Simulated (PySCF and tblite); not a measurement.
Values are calculated unless marked as measured or tabulated.
# Rotation: stationary points, barriers and rates

System: 5-bromo-2-thiophenecarboxylic acid, C₅H₃BrO₂S, numbered as in [O:1]=[C:2]([OH:3])[c:4]1[cH:5][cH:6][c:7]([Br:8])[s:9]1.

Motion: rotation about the C2–O3 bond (torsion O1–C2–O3–H from 0° to 180°, rising). Level: PBE0/pcSseg-1 + D3(BJ), IEF-PCM chloroform on GFN2-xTB stationary points, with GFN2-xTB thermal terms. Rates follow Eyring's equation with the number of equivalent paths and no tunnelling. Programs: tblite and PySCF.

```
 point  symmetry  E(GFN2) kcal/mol  E(DFT) kcal/mol  ZPE change kcal/mol  lowest mode cm⁻¹  dipole D
 start        Cs               0.0              0.0                 0.00                64      0.97
saddle        C1              12.8             10.9                -1.08              553i      3.45
   end        Cs               6.8              6.2                -0.26                56      4.47
```

```json
{
 "Electronic barrier": "10.9 kcal/mol",
 "Barrier with zero-point energy": "9.8 kcal/mol",
 "ΔH‡ (298 K)": "9.8 kcal/mol",
 "ΔS‡ (298 K, symmetry apart)": "-0.4 cal/(mol K)",
 "Paths": "2 equivalent paths",
 "End point": "a different minimum",
 "Mean lifetime of the start against this motion at 298 K": "1.4 µs",
 "Cost": "80 s on 1 thread of Intel Xeon 6975P-C (shared host) (rough), peak memory 1.1 GiB, launched as `OMP_NUM_THREADS=1 python ens_run.py task.json out`"
}
```

```json
{"T/K": "200", "ΔG‡ kcal/mol": "9.9", "k s⁻¹": "141", "ΔG kcal/mol": "5.9", "k back s⁻¹": "4.2×10⁸"}
{"T/K": "250", "ΔG‡ kcal/mol": "9.9", "k s⁻¹": "2.5×10⁴", "ΔG kcal/mol": "5.9", "k back s⁻¹": "3.7×10⁹"}
{"T/K": "298", "ΔG‡ kcal/mol": "9.9", "k s⁻¹": "7.1×10⁵", "ΔG kcal/mol": "5.9", "k back s⁻¹": "1.5×10¹⁰"}
{"T/K": "350", "ΔG‡ kcal/mol": "9.9", "k s⁻¹": "9.6×10⁶", "ΔG kcal/mol": "5.9", "k back s⁻¹": "4.6×10¹⁰"}
{"T/K": "400", "ΔG‡ kcal/mol": "9.9", "k s⁻¹": "6.2×10⁷", "ΔG kcal/mol": "5.9", "k back s⁻¹": "1×10¹¹"}
```

ΔG and ΔG‡ leave out symmetry numbers and mirror images; rates count paths: 2 out, 2 back.

Spin–orbit effects of heavy atoms on shieldings are missing.
